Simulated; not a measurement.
Input file:

```yaml
crystal:
  periodic: [false, false, false]
  atoms:
    - { symbol: C, position_ang: [-1.5097, 1.2844, 1.0865] }
    - { symbol: "N", position_ang: [-1.4115, 1.2233, -0.1953] }
    - { symbol: Sn, position_ang: [0.3271, 0.572, -1.0108] }
    - { symbol: F, position_ang: [1.8628, 1.7969, -0.4959] }
    - { symbol: Si, position_ang: [0.8688, -1.7331, -0.1274] }
    - { symbol: H, position_ang: [-2.5021, 1.6941, 1.4771] }
    - { symbol: H, position_ang: [-0.7244, 1.0721, 1.7568] }
    - { symbol: H, position_ang: [0.2652, 0.5295, -2.7481] }
    - { symbol: H, position_ang: [-0.2051, -2.6319, -0.4583] }
    - { symbol: H, position_ang: [2.1471, -2.1938, -0.6419] }
    - { symbol: H, position_ang: [0.9472, -1.6705, 1.378] }
basis:
  gaussian: { orbitals: def2-SVP }
hamiltonian:
  xc: pbe
  dispersion: d4
relax:
  f_tol: 0.015
  max_steps: 40
```

Launched with:

```bash
$ dft run input.yaml --threads 2 --pin off --max-ram 3072MiB --backend cpu --events-out ev --progress --plain --runs-dir out
```

Hardware: 2 threads of Arm Neoverse V1, with other jobs on the host.

Q: Roughly how long does this run take, and how much memory?

A: 57 s, with a peak of 0.18 GiB, for 19 ionic steps.
